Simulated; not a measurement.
Compare A (`CC(O)(F)[SiH2]F`) with its isomer B (`OC[SiH](F)CF`).

Gas-phase electronic energies from the program, PBE0-D4/def2-TZVP geometries. CCSD(T)/CBS adds triple-zeta CCSD(T) − MP2 to the extrapolated MP2 energy (def2 sets, frozen cores). Functionals use def2-TZVPP. B3LYP here is the variant with VWN-RPA as its local correlation; programs differ in this. One conformer a species, not always the lowest.

A:

```xyz
12

C    -0.877    1.009    0.378
C    -0.337   -0.229   -0.292
O    -0.936   -1.387    0.154
F    -0.589   -0.090   -1.675
Si    1.552   -0.468   -0.182
F     1.975   -0.467    1.362
H    -1.959    1.072    0.215
H    -0.420    1.909   -0.035
H    -0.680    0.971    1.451
H    -1.885   -1.240    0.251
H     2.219    0.681   -0.838
H     1.936   -1.761   -0.788
```

B:

Z-matrix (Å, degrees):
```
C
Si 1 1.875
O 1 1.424 2 110.3
H 1 1.094 2 109.4 3 -117.1
H 1 1.099 2 112.0 3 125.3
C 2 1.885 1 110.7 3 63.2
F 2 1.610 1 106.4 3 -52.6
H 2 1.485 1 113.1 3 -171.7
H 3 0.961 1 108.3 2 62.2
F 6 1.396 2 107.6 1 67.9
H 6 1.095 2 111.4 1 -50.6
H 6 1.094 2 112.7 1 -172.6
```

(1) Which is lower in electronic energy at CCSD(T)/CBS, and by how much? (Estimate.)

(2) Give E(B) − E(A) in kJ/mol with HF/def2-TZVPP, MP2/def2-TZVPP, CCSD/def2-TZVPP, CCSD(T)/def2-TZVPP, B2PLYP, B3LYP-D4, PBE-D4. (An estimate is asked.)

Largest T1 diagnostic: 0.012.

Answers

(1) Computed: A, by 37.2 kJ/mol.

(2) The program gave: HF/def2-TZVPP 35.9, MP2/def2-TZVPP 40.4, CCSD/def2-TZVPP 37.0, CCSD(T)/def2-TZVPP 38.8, B2PLYP 35.6, B3LYP-D4 33.6, PBE-D4 35.0. None reverses the order clearly.

Wall-clock times of runs on species here (12 atoms): PBE-D4/def2-TZVPP single point (2 runs), 2.5 to 2.6 s each; B3LYP-D4/def2-TZVPP single point (2 runs), 4.9 to 5 s each; PBE0-D4/def2-TZVP relaxation (2 runs), 33 to 39 s each; CCSD(T)/def2-TZVPP single point (2 runs), 4 to 6.9 min each. They ran on 4 threads of Arm Neoverse V2 or Intel Xeon Platinum 8488C. The hosts were shared, and the program was a development build.
